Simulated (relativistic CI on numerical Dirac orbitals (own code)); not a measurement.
**F³⁺ to Ts³⁺: a trend down a group**

Calculated at this level of theory: Dirac-Coulomb-Breit CI, separate exchange-only KLI orbitals for each configuration, QED by a radiative potential, valence Slater integrals scaled by 0.85 (own radial code, finite nucleus).

Each species is treated in one configuration, given outside its closed core. Radial values are for the open shell of highest l, unscaled and averaged over j; ζ includes the Breit term. Labels give the leading LS character, summed over repeated terms.

```csv
Ion,Configuration,Its lowest level,LS weight (%),⟨r⟩ (bohr),⟨r²⟩ (bohr²),g_J,g√(J(J+1)),ζ (cm⁻¹)
F³⁺,2p²,?,?,?,?,?,?,?
Cl³⁺,3p²,³P0,100,1.529,2.706,,0.00,893.8
Br³⁺,4p²,³P0,98,1.784,3.619,,0.00,3632
I³⁺,5p²,³P0,92,2.139,5.139,,0.00,7380
At³⁺,6p²,³P0,80,2.272,5.784,,0.00,22320
Ts³⁺,7p²,³P0,71,2.419,6.588,,0.00,60410
```

(1) Fill in the row of F³⁺.

## Answers

(1) Its lowest level ³P0; LS weight (%) 100; ⟨r⟩ (bohr) 0.8261; ⟨r²⟩ (bohr²) 0.8428; g√(J(J+1)) 0.00; ζ (cm⁻¹) 433.

Cost: 6 timed runs behind this needed 0.04 to 0.18 s of wall time each (median 0.06 s), on one thread (processor not recorded).
